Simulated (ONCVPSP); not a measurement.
## Pseudopotential generation for lutetium: ONCV, LDA (Perdew-Wang 92), scalar-relativistic.

The input file (ONCVPSP 4.0.1):

```
# ATOM AND REFERENCE CONFIGURATION
# atsym  z   nc   nv     iexc    psfile
  Lu 71.00    9    6  -001012      upf
#
#   n    l    f
    1    0    2.00
    2    0    2.00
    2    1    6.00
    3    0    2.00
    3    1    6.00
    3    2   10.00
    4    0    2.00
    4    1    6.00
    4    2   10.00
    4    3   14.00
    5    0    2.00
    5    1    6.00
    5    2    1.00
    6    0    1.75
    6    1    0.25
#
# PSEUDOPOTENTIAL AND OPTIMIZATION
# lmax
    3
#
#   l,   rc,      ep,       ncon, nbas, qcut
    0    1.70    0.00    4    8    8.20
    1    2.55    0.00    4    8    4.60
    2    3.50    0.00    3    8    4.10
    3    1.15    0.00    3    7   15.60
#
# LOCAL POTENTIAL
# lloc, lpopt,  rc(5),   dvloc0
    4    5    1.05    0.00
#
# VANDERBILT-KLEINMAN-BYLANDER PROJECTORs
# l, nproj, debl
    0    2    3.40
    1    2    3.60
    2    2    3.80
    3    2    2.30
#
# MODEL CORE CHARGE
# icmod, fcfact, rcfact
    2    0.35    1.05
#
# LOG DERIVATIVE ANALYSIS
# epsh1, epsh2, depsh
   -4.00    5.00    0.02
#
# OUTPUT GRID
# rlmax, drl
    6.00    0.01
#
# TEST CONFIGURATIONS
# ncnf
    4
# nvcnf
#   n    l    f
    6
    4    3   14.00
    5    0    2.00
    5    1    6.00
    5    2    1.00
    6    0    2.00
    6    1    0.00
#
    6
    4    3   14.00
    5    0    2.00
    5    1    6.00
    5    2    1.00
    6    0    1.00
    6    1    0.00
#
    6
    4    3   14.00
    5    0    2.00
    5    1    6.00
    5    2    1.00
    6    0    0.00
    6    1    0.00
#
    6
    4    3   14.00
    5    0    2.00
    5    1    6.00
    5    2    1.00
    6    0    0.00
    6    1    2.00
#
```

Command:

```bash
oncvpsp.x < Lu.dat > Lu.out
```

Output (shortened: citation, most of the input echo, consistency checks and plot data are left out):

```
[... start of the log left out ...]

 for l=   3

    Fraction of norm inside rc  0.036928
    Optimizing pswf for qcut=  15.58 a_B^-1,  ecut= 121.44 Ha
    Residual kinetic energy error=  1.71D-06 Ha

    Energy error per electron        Cutoff
         Ha          eV             Ha
         0.01000     0.27211       78.80
         0.00100     0.02721       93.93
         0.00010     0.00272      105.98
         0.00001     0.00027      114.90

Construct Vanderbilt / Kleinmman-Bylander projectors

B matrix Hermiticity error, ll=   0
   1   2    2.2116E-04

  Orthonormal projector coefficients  1.5656E+01  1.6103E+00

B matrix Hermiticity error, ll=   1
   1   2    6.2368E-05

  Orthonormal projector coefficients  1.0962E+01  1.6087E+00

B matrix Hermiticity error, ll=   2
   1   2    1.5895E-04

  Orthonormal projector coefficients  6.2577E+00 -7.6862E-01

B matrix Hermiticity error, ll=   3
   1   2   -4.5593E-04

  Orthonormal projector coefficients -2.2866E+01 -7.1069E+00
oncvpsp: lschvkbb ERROR   2   0 100
```

The run stopped because the bound-state solver with the separable projectors failed.

The run took about 2 s on one core of a shared server CPU.
